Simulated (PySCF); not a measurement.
The aim was a calculation of FK, charge +1, doublet, at the geometry of the source list (a state made from the parent by changing its charge; the spin is typed, not shown lowest) with BLYP/def2-SVP, TDA run with PySCF.

Here is a job for PySCF.
```python
from pyscf import gto, scf, dft, tdscf

mol = gto.M(
    atom='''
K    -0.522700   -0.468500   -0.735200
F     0.522700    0.468500    0.735200
''',
    basis='def2-svp',
    charge=1,
    spin=1,
    verbose=3,
)

mf = dft.UKS(mol)
mf.xc = 'blyp'
mf.kernel()
td = mf.TDA()
td.nstates = 5
td.max_cycle = 1
td.kernel()
td.analyze()
```

What the program printed (banner, timings and long lists left out):

```
converged SCF energy = -699.275313707568  <S^2> = 0.75107147  2S+1 = 2.0010712
TD-SCF states [0, 1, 2, 3, 4] not converged.
Excitation energies (eV)
[ 0.74439068  0.74542941  9.70463035  9.70463457 10.70523184]

** Excitation energies and oscillator strengths **
Excited State   1:      0.74439 eV   1665.58 nm  f=0.0000
Excited State   2:      0.74543 eV   1663.26 nm  f=0.0000
Excited State   3:      9.70463 eV    127.76 nm  f=0.0003
Excited State   4:      9.70463 eV    127.76 nm  f=0.0003
Excited State   5:     10.70523 eV    115.82 nm  f=0.2111
```

Q: What went wrong, and how is it mended?

A: td.max_cycle is too small. The run doesn't converge: `TD-SCF states [0, 1, 2, 3, 4] not converged.`. Mend: leave the default.
```diff
 td.nstates = 5
-td.max_cycle = 1
 td.kernel()
```
The SCF energy, -699.27531 Eh, was already converged and does not change (its unpaired electron is in a σ orbital; this state is not shown to be the lowest doublet). In the mended run the five TDA roots converge too: the first moves from 0.744 to 0.710 eV and the fifth from 10.71 to 10.38 eV.
